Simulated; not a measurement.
V III, configuration [Ne] 3s1.5 3p6 3d3 4f0.5 (fractional occupations, a model configuration).

All-electron calculation, non-relativistic Kohn-Sham, PW91, spin-polarised, spherical densities, point nucleus; open shells are filled with parallel spins first. Program: a radial shooting solver on a logarithmic mesh with Libxc functionals.

Energy parts (eV):
part                      energy
total                 -25623.034
kinetic                25601.337
electron-nucleus      -60267.712
Hartree                10256.323
exchange-correlation   -1212.983

Orbitals (lengths in bohr, moments of r in powers of bohr; <r^-3> diverges for s and p1/2; r(90%) holds 90 % of the orbital's charge):
orbital,occ.,eigenvalue (eV),<r^-3>,r(90%)
1s up,1,-5352.210,-,0.119
1s down,1,-5351.988,-,0.119
2s up,1,-619.7748,-,0.483
2s down,1,-618.3591,-,0.482
2p up,3,-526.7457,302.1,0.452
2p down,3,-525.6133,303.0,0.451
3s up,1,-93.8004,-,1.42
3s down,0.5,-89.7295,-,1.42
3p up,3,-68.3772,36.69,1.54
3p down,3,-64.4209,36.17,1.55
3d up,3,-28.6673,3.116,2.02
3d down,0,-25.1096,2.980,2.13
4f up,0.5,-5.6491,0.009000,9.27

The highest occupied level is 4f up at -5.649 eV. The configuration is held as typed, so some empty levels lie below it. Summed over all electrons, <r^2> = 37.89 bohr^2, which gives a Langevin (diamagnetic) susceptibility term of -30 x 10^-6 cm^3/mol. The electron density at the nucleus is 8162 e/bohr^3. Spin moment in Bohr magnetons: 4. Virial ratio -V/T = 2.00085. The density falls to 0.001 e/bohr^3 at r = 3.05 bohr.

Time and hardware: the calculation behind this took 0.22 s of wall time on one thread (processor not recorded).
